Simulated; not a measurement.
Computed with an electronic-structure code on PBE0-D4/def2-TZVP structures; ΔE is electronic, products minus reactants. CCSD(T)/CBS is the MP2 limit (def2-TZVPP, def2-QZVPP) plus CCSD(T) − MP2 in def2-TZVPP, frozen cores. This one scheme is used for every species. DFT in def2-TZVPP. B3LYP here is the variant with VWN-RPA as its local correlation; programs differ in this. Each species was taken in one conformer, which may not be the lowest.

`CS[SiH2][SiH2]N` + `BO` → `BO[SiH2]SC` + `N[SiH3]`  (cleavage of the Si–Si bond)

`CS[SiH2][SiH2]N`:

Cartesian coordinates in Å:
```
C -1.800 1.274 -0.001
S -0.440 1.612 -1.156
Si 1.218 1.025 0.067
Si 0.958 -1.249 0.575
N 0.353 -1.930 -0.878
H -2.724 1.532 -0.518
H -1.834 0.220 0.277
H -1.713 1.889 0.894
H 1.293 1.873 1.291
H 2.416 1.281 -0.775
H 2.246 -1.888 0.963
H 0.059 -1.395 1.764
H -0.148 -1.341 -1.525
H 0.117 -2.903 -0.978
```

`BO`:

Z-matrix (Å, degrees):
```
B
O 1 1.348
H 1 1.196 2 116.8
H 1 1.202 2 120.7 3 -180.0
H 2 0.961 1 113.5 3 180.0
```

`BO[SiH2]SC`:

```xyz
12

B     0.959    1.127   -1.599
O     0.028    0.155   -1.651
Si   -0.163   -1.211   -0.727
S    -1.614   -0.952    0.780
C    -0.727    0.221    1.848
H     1.854    1.062   -0.794
H     0.863    2.044   -2.364
H    -0.659   -2.285   -1.613
H     1.155   -1.527   -0.118
H    -1.324    0.336    2.752
H    -0.629    1.193    1.366
H     0.257   -0.163    2.120
```

`N[SiH3]`:

```xyz
7

N    -0.622   -0.864    0.065
Si    0.470    0.461   -0.036
H    -1.168   -1.122   -0.741
H    -1.147   -1.013    0.912
H     1.295    0.280   -1.258
H    -0.153    1.817   -0.119
H     1.326    0.441    1.178
```

| level | ΔE (kJ/mol) | difference from CCSD(T)/CBS |
| --- | --- | --- |
| r2SCAN-D4 | -84.4 | 5.9 |
| PBE0-D4 | -71.4 | 18.9 |
| B2PLYP | -97.8 | -7.5 |
| PBE | -68.6 | 21.7 |
| PBE0 | -75.8 | 14.5 |
| B3LYP | -95.7 | -5.4 |
| CCSD(T)/def2-TZVPP | -91.8 | -1.5 |
| HF/def2-QZVPP | -123.6 | -33.3 |
| SCS-MP2/def2-QZVPP | -102.7 | -12.4 |
| CCSD/CBS(def2) | -94.4 | -4.1 |
| CCSD(T)/CBS | -90.3 | 0 |

Largest T1 diagnostic among the species: 0.014.

In def2-TZVPP, CCSD(T) changes the Hartree–Fock value by +29.3 kJ/mol (the triples alone add +4.0 kJ/mol) and MP2 changes it by +24.0 kJ/mol. From PBE to PBE0 (25 % exact exchange), in def2-TZVPP and without D4, ΔE moves by −7.2 kJ/mol.

CCSD(T)/CBS has its own doubt, a few kJ/mol and more with outer-core shells, so smaller differences from it don't rank the levels.

Wall times of runs on species here (5 to 14 atoms): PBE0-D4/def2-TZVPP single point (4 runs), 0.6 to 6 s each on 2 to 4 threads, plus one NVIDIA H100 GPU for one of the runs; CCSD(T)/def2-TZVPP single point (4 runs), 2.5 s to 5.4 min each on 2 to 4 threads, plus one NVIDIA H100 GPU for one of the runs; MP2/def2-QZVPP single point (2 runs), 6.5 to 47 s each on 2 to 4 threads, plus one NVIDIA H100 GPU for one of the runs; CCSD(T)/def2-QZVPP single point (2 runs), 37 to 49 s each on 2 to 4 threads. They ran on various AMD EPYC and Arm Neoverse processors (where recorded). Some hosts and some GPUs were shared, and the program was a development build.
